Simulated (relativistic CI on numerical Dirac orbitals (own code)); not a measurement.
# Electric-dipole lines of Mt³⁵⁺

Calculated at this level of theory: Dirac-Coulomb-Breit CI, separate exchange-only KLI orbitals for each configuration, model QED, unscaled Slater integrals (own radial code, finite nucleus).

Configuration list (outside the closed core [Kr] 4d10 4f14): 5s2 5p6 5d6, 5s2 5p6 5d5 5f, 5s2 5p5 5d7, 5s2 5p6 5d5 5g, 5s2 5p6 5d5 6s, 5s2 5p5 5d6 5f, 5s 5p6 5d7, 5s2 5p6 5d4 5f 6s, 5s2 5p6 5d5 6p, 5s2 5p5 5d6 5g, 5s 5p6 5d6 5f, 5s2 5p6 5d4 6s 6p, 5s2 5p6 5d5 7s, 5s 5p6 5d6 6s, 5p6 5d7 6p, 5s2 5p6 5d4 6s2, 5s2 5p6 5d3 5f 6s2, 5s2 5p6 5d3 5g 6s2, 5s2 5p5 5d4 5f 6s2, 5p6 5d8, 5p5 5d9, 5p5 5d8 5f. Double excitations out of closed p, d and f shells are left out; levels of such configurations are missing from the list, as are those of other unlisted configurations, and high levels can miss mixing partners. These lack a partner that the ground configuration has and come out too high: 5s2 5p5 5d6 5g.

| λ vac (Å) | Lower | Upper | A (s⁻¹) | E lower (cm⁻¹) | E upper (cm⁻¹) |
| --- | --- | --- | --- | --- | --- |
| 47.745 | 5s2 5p6 5d6 5D_4 [5] | 5s2 5p6 5d5 5f 3F°_4 [400] | 1.56e+12 | 243131 | 2337605 |
| 47.750 | 5s2 5p6 5d6 5D_4 [5] | 5s2 5p6 5d5 5f 3G°_5 [399] | 3.90e+11 | 243131 | 2337370 |
| 47.909 | 5s2 5p6 5d6 5D_3 [4] | 5s2 5p6 5d5 5f 3F°_3 [394] | 1.65e+12 | 240713 | 2327998 |
| 47.955 | 5s2 5p6 5d6 5D_3 [4] | 5s2 5p6 5d5 5f 5D°_2 [393] | 5.92e+12 | 240713 | 2326003 |
| 47.972 | 5s2 5p6 5d6 3F_4 [1] | 5s2 5p6 5d5 5f 3I°_5 [215] | 1.56e+12 | 0 | 2084570 |
| 47.985 | 5s2 5p6 5d6 3F_4 [1] | 5s2 5p6 5d5 5f 3F°_4 [214] | 7.74e+12 | 0 | 2083967 |
| 48.005 | 5s2 5p6 5d6 3P_2 [2] | 5s2 5p6 5d5 5f 3D°_3 [230] | 7.40e+12 | 20809 | 2103946 |
| 48.041 | 5s2 5p6 5d6 3P_2 [2] | 5s2 5p6 5d5 5f 3P°_1 [229] | 7.07e+12 | 20809 | 2102381 |
| 48.056 | 5s2 5p6 5d6 3F_4 [1] | 5s2 5p6 5d5 5f 3G°_5 [211] | 5.74e+12 | 0 | 2080898 |
| 48.060 | 5s2 5p6 5d6 3P_2 [2] | 5s2 5p6 5d5 5f 1D°_2 [227] | 6.43e+11 | 20809 | 2101538 |
| 48.068 | 5s2 5p6 5d6 5D_3 [4] | 5s2 5p6 5d5 5f 3G°_4 [391] | 2.13e+12 | 240713 | 2321082 |
| 48.081 | 5s2 5p6 5d6 5D_1 [6] | 5s2 5p6 5d5 5f 3D°_2 [398] | 4.88e+12 | 255110 | 2334918 |
| 48.124 | 5s2 5p6 5d6 5D_4 [5] | 5s2 5p6 5d5 5f 3G°_4 [391] | 2.99e+12 | 243131 | 2321082 |
| 48.135 | 5s2 5p6 5d6 3P_2 [2] | 5s2 5p6 5d5 5f 3D°_2 [224] | 6.02e+12 | 20809 | 2098310 |
| 48.146 | 5s2 5p6 5d6 5D_3 [4] | 5s2 5p6 5d5 5f 5D°_3 [388] | 1.89e+12 | 240713 | 2317737 |
| 48.165 | 5s2 5p6 5d6 3F_4 [1] | 5s2 5p6 5d5 5f 3D°_3 [208] | 6.18e+12 | 0 | 2076178 |
| 48.200 | 5s2 5p6 5d6 3P_0 [3] | 5s2 5p6 5d5 5f 3P°_1 [265] | 3.24e+12 | 75686 | 2150391 |
| 48.202 | 5s2 5p6 5d6 5D_4 [5] | 5s2 5p6 5d5 5f 5D°_3 [388] | 3.70e+12 | 243131 | 2317737 |
| 48.241 | 5s2 5p6 5d6 3P_0 [3] | 5s2 5p6 5d5 5f 3D°_1 [262] | 3.28e+12 | 75686 | 2148612 |
| 48.246 | 5s2 5p6 5d6 3G_5 [7] | 5s2 5p6 5d5 5f 3F°_4 [400] | 1.93e+12 | 264876 | 2337605 |
| 48.251 | 5s2 5p6 5d6 3G_5 [7] | 5s2 5p6 5d5 5f 3G°_5 [399] | 8.90e+11 | 264876 | 2337370 |
| 48.320 | 5s2 5p6 5d6 3F_4 [1] | 5s2 5p6 5d5 5f 5H°_3 [203] | 5.57e+11 | 0 | 2069534 |
| 48.491 | 5s2 5p6 5d6 5D_4 [5] | 5s2 5p6 5d5 5f 3G°_5 [380] | 4.20e+12 | 243131 | 2305355 |
| 48.543 | 5s2 5p6 5d6 5D_3 [4] | 5s2 5p6 5d5 5f 1G°_4 [377] | 7.47e+11 | 240713 | 2300726 |
| 48.704 | 5s2 5p6 5d6 5D_3 [4] | 5s2 5p6 5d5 5f 1G°_4 [376] | 9.96e+11 | 240713 | 2293922 |
| 48.746 | 5s2 5p6 5d6 3G_5 [7] | 5s2 5p6 5d5 5f 3H°_6 [386] | 1.73e+12 | 264876 | 2316315 |
| 48.773 | 5s2 5p6 5d6 3H_6 [8] | 5s2 5p6 5d5 5f 3H°_6 [386] | 4.61e+12 | 266014 | 2316315 |
| 48.814 | 5s2 5p6 5d6 5D_3 [4] | 5s2 5p6 5d5 5f 5P°_3 [375] | 1.79e+12 | 240713 | 2289294 |
| 48.872 | 5s2 5p6 5d6 5D_4 [5] | 5s2 5p6 5d5 5f 5P°_3 [375] | 1.30e+12 | 243131 | 2289294 |
| 48.933 | 5s2 5p6 5d6 3F_2 [9] | 5s2 5p6 5d5 5f 3F°_3 [394] | 1.40e+12 | 284370 | 2327998 |
| 48.976 | 5s2 5p6 5d6 5D_3 [4] | 5s2 5p6 5d5 5f 3F°_4 [372] | 4.75e+11 | 240713 | 2282528 |
| 49.028 | 5s2 5p6 5d6 3D_3 [10] | 5s2 5p6 5d5 5f 3F°_3 [394] | 1.02e+12 | 288349 | 2327998 |
| 49.035 | 5s2 5p6 5d6 3H_6 [8] | 5s2 5p6 5d5 5f 3G°_5 [380] | 1.62e+12 | 266014 | 2305355 |
| 49.051 | 5s2 5p6 5d6 5D_3 [4] | 5s2 5p6 5d5 5f 1F°_3 [370] | 5.48e+11 | 240713 | 2279388 |
| 49.120 | 5s2 5p6 5d6 3G_5 [7] | 5s2 5p6 5d5 5f 1G°_4 [377] | 8.39e+11 | 264876 | 2300726 |
| 49.284 | 5s2 5p6 5d6 3G_5 [7] | 5s2 5p6 5d5 5f 1G°_4 [376] | 1.01e+12 | 264876 | 2293922 |
| 49.563 | 5s2 5p6 5d6 3G_5 [7] | 5s2 5p6 5d5 5f 3F°_4 [372] | 5.31e+11 | 264876 | 2282528 |
| 52.338 | 5s2 5p6 5d6 5D_4 [5] | 5s2 5p6 5d5 5f 3F°_4 [267] | 4.19e+11 | 243131 | 2153799 |
| 52.853 | 5s2 5p6 5d6 3H_6 [8] | 5s2 5p6 5d5 5f 3G°_5 [270] | 5.39e+11 | 266014 | 2158045 |
| 55.998 | 5s2 5p6 5d6 1I_6 [21] | 5s2 5p6 5d5 5f 3H°_5 [392] | 1.10e+12 | 536705 | 2322488 |
| 57.265 | 5s2 5p6 5d6 1I_6 [21] | 5s2 5p6 5d5 5f 3H°_6 [373] | 5.48e+11 | 536705 | 2282967 |
| 57.671 | 5s2 5p6 5d6 5D_3 [4] | 5s2 5p6 5d5 5f 3F°_4 [163] | 3.11e+11 | 240713 | 1974683 |
| 58.742 | 5s2 5p6 5d6 3H_6 [8] | 5s2 5p6 5d5 5f 3K°_7 [161] | 3.74e+11 | 266014 | 1968385 |
| 58.996 | 5s2 5p6 5d6 3F_4 [1] | 5s2 5p6 5d5 5f 3G°_5 [55] | 3.37e+11 | 0 | 1695040 |
| 60.122 | 5s2 5p6 5d6 3F_4 [1] | 5s2 5p6 5d5 5f 3F°_4 [54] | 2.67e+11 | 0 | 1663272 |

Terms are leading LS components. Brackets give the number of a level in order of energy, since labels repeat. The list gives strong lines, with weight on those to low levels, without lines whose two gauges differ by over a factor of 2.5, among the lowest 400 of 10701 levels, so that lines to higher ones, which can be the strongest, are missing. Levels whose partners in the same complex of configurations lie outside the list can be far off, and so can their lines. Rates are taken at the computed energies, electric ones in the length gauge.

At this charge energies of transitions that change n are usually good to better than 1 %, and those within a shell (Δn = 0) to a few per cent. Terms inside the open d or f shell come out 10 to 20 % too wide with unscaled integrals.

LS names give the leading component of a level, which can be under half, so a name can repeat, a term be missing and a line seem to break the LS rules.

Timing: the run behind this needed 29 s (wall time) on one thread of Arm Neoverse N1. The host was shared, so the time is rough.
